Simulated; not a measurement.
The numbers below are computed, except where a source is named.
Species: Ra. Configuration: [Rn] 7s1 7p1 (not the ground configuration). Level of theory: Dirac Kohn-Sham, XLYP, spin-unpolarised, spherical densities, finite nucleus; open shells are shared between the two j in proportion to 2j + 1; Fermi nuclear charge, rms radius 5.7211 fm (a radial shooting solver on a logarithmic mesh with Libxc functionals).

Normalised radial functions P(r) = r R(r) (large component), r in bohr:

```
   r/bohr * 6p3/2, o 7s1/2 (the largest magnitude, 0.702, reaches the edge; | marks zero, & curves that meet)
 0.001317                             *o
  0.00218                             *o
 0.003638                             *o
 0.006023                             |&
  0.00997                             |o*
   0.0165                             o  *
  0.02732                           o |    *
  0.04522                           o |   *
  0.07485                           * |o
   0.1249                      *      |  o
   0.2068                           o |  *
   0.3422                           o |        *
   0.5665                 *           |     o
   0.9378                        *o   |
    1.552                    o        |                          *
     2.57                             |          o            *
    4.288                             |     *             o
    7.098                             *        o
    11.75                             *o
    19.45                             &
```

6p3/2: eigenvalue -16.162 eV, 4 radial nodes at r = 0.0658, 0.186, 0.431, 1.01 bohr, <r> = 2.17 bohr, 90 % of the charge inside 3.16 bohr. 7s1/2: eigenvalue -3.922 eV, 6 radial nodes at r = 0.0167, 0.0679, 0.174, 0.385, 0.837, 2.00 bohr, <r> = 4.58 bohr, 90 % of the charge inside 6.70 bohr.

The calculation behind this took 0.19 s of wall time on one thread (processor not recorded).
